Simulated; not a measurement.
## Reading a saddle point

A first-order saddle point of CH7AlO4, closed shell, PBE0-D4/def2-TZVP, with one imaginary mode of 979i cm⁻¹:

```
13
angstrom
Al -0.3973 -0.6917 0.6288
O 1.3900 -1.2115 0.5392
O -1.2681 -1.4155 -0.6452
O -1.1167 -0.6356 2.1645
H 1.3387 -0.1014 0.0709
O 0.4932 0.8074 0.0500
C 0.2432 1.6270 -1.0692
H 1.6306 -1.9113 -0.0705
H -2.1343 -1.7925 -0.5081
H -0.7011 -0.2424 2.9280
H -0.6237 2.2619 -0.8703
H 1.1068 2.2712 -1.2507
H 0.0387 1.0344 -1.9670
```

Program: an electronic-structure code. Basis: def2-TZVPP and def2-QZVPP. Cores are frozen in the correlated methods. Extrapolation: Hartree–Fock as exp(−7.88 √X), correlation as X^−2.97.

(1) Which contacts change along the imaginary mode, and what lies on either side? (Judge from chemistry; the calculation decides.)

(2) Which side is lower, and how far does the saddle lie above each? (Judge from chemistry; the value comes from the calculation.)

No T1 diagnostic of these runs exceeds 0.012.

Answers

(1) The calculation gives: The step is AlH₃O₃ ([OH][Al]([OH])[OH]) + CH₄O ([CH3][OH]) → CH₅AlO₃ ([CH3][O][Al]([OH])[OH]) + H₂O (still joined by a long Al–O bond), with the molecules in contact on both sides. Shortening one way: Al1–O6, O2–H5; lengthening the same way: Al1–O2, H5–O6.
```json
{"pair": "Al1–O6", "one side (Å)": "1.95", "saddle (Å)": "1.84", "other side (Å)": "1.72"}
{"pair": "O2–H5", "one side (Å)": "2.25", "saddle (Å)": "1.21", "other side (Å)": "0.97"}
{"pair": "Al1–O2", "one side (Å)": "1.73", "saddle (Å)": "1.86", "other side (Å)": "1.96"}
{"pair": "H5–O6", "one side (Å)": "0.97", "saddle (Å)": "1.24", "other side (Å)": "2.23"}
```

(2) By the calculation: The side with Al1–O2, H5–O6 short is lower by 3.84 kcal/mol; the saddle lies 13.33 kcal/mol above it and 9.49 kcal/mol above the other (CCSD(T) at an estimated basis limit (MP2 extrapolated from triple and quadruple zeta, plus CCSD(T) − MP2 in triple zeta); electronic energies).

Labels in which every atom is bracketed show which atoms are joined, not bond orders.

For scale, one of the runs: CCSD(T)/def2-TZVPP, 295 basis functions, launched by `dft run in.yaml --threads 8 --pin off --events-out ev --progress --plain --max-ram 19148MiB`. Time: 3.6 min of wall clock on 8 CPU threads of an Arm Neoverse V2; the host was shared. Peak host memory: 10 GiB.
